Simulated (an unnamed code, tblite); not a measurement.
Forces on Ag(PMe2H)H (C₂H₈AgP) at its PBE0-D4/def2-SVP geometry. Total charge 0; singlet.

In the def2 sets Ag takes a core potential; there is no spin–orbit coupling. The xTB rows come from tblite.

GFN1-xTB (tblite), largest force 1.37 eV/Å:

```xyz
12
positions Å, forces eV/Å
Ag    1.738    1.050   -1.619    0.374    0.079   -0.337
P    -0.010    0.521   -0.029    0.740    0.900   -0.722
C    -1.397   -0.500   -0.659   -0.331   -0.182    0.033
C     0.521   -0.346    1.497   -0.060   -0.160    0.339
H    -0.720    1.620    0.523    0.077   -0.515   -0.031
H    -1.875    0.020   -1.501    0.078   -0.189    0.269
H    -2.147   -0.705    0.118    0.123   -0.023   -0.317
H    -0.994   -1.452   -1.036   -0.190    0.250    0.128
H     1.010   -1.290    1.217   -0.168    0.252    0.154
H     1.261    0.273    2.025   -0.244   -0.215   -0.093
H    -0.324   -0.557    2.168    0.330   -0.006   -0.085
H     2.936    1.367   -2.704   -0.730   -0.192    0.661
```

GFN2-xTB (tblite), largest force 0.60 eV/Å:

```
Ag 0.442 0.099 -0.399
P 0.071 0.344 -0.089
C -0.228 -0.070 0.048
C -0.069 -0.057 0.226
H 0.093 -0.550 -0.043
H 0.130 -0.115 0.246
H 0.207 0.058 -0.186
H -0.076 0.240 0.129
H -0.154 0.234 0.042
H -0.220 -0.143 -0.147
H 0.206 0.058 -0.189
H -0.403 -0.099 0.364
```

r2SCAN-D4/def2-TZVP (unnamed code), largest force 0.28 eV/Å:

```
Ag -0.115 -0.037 0.104
P 0.150 0.070 -0.138
C -0.123 -0.087 -0.069
C 0.060 -0.072 0.137
H 0.065 -0.125 -0.048
H 0.123 -0.132 0.215
H 0.189 0.049 -0.189
H -0.098 0.242 0.100
H -0.128 0.240 0.067
H -0.190 -0.158 -0.135
H 0.206 0.050 -0.169
H -0.138 -0.039 0.125
```

Wall-clock times with 12 atoms in the input: r2SCAN-D4/def2-TZVP single point in the unnamed code, 9.5 s on 4 threads, on Intel Xeon at 2.5 GHz. The hosts were shared, and the unnamed code was a development build.
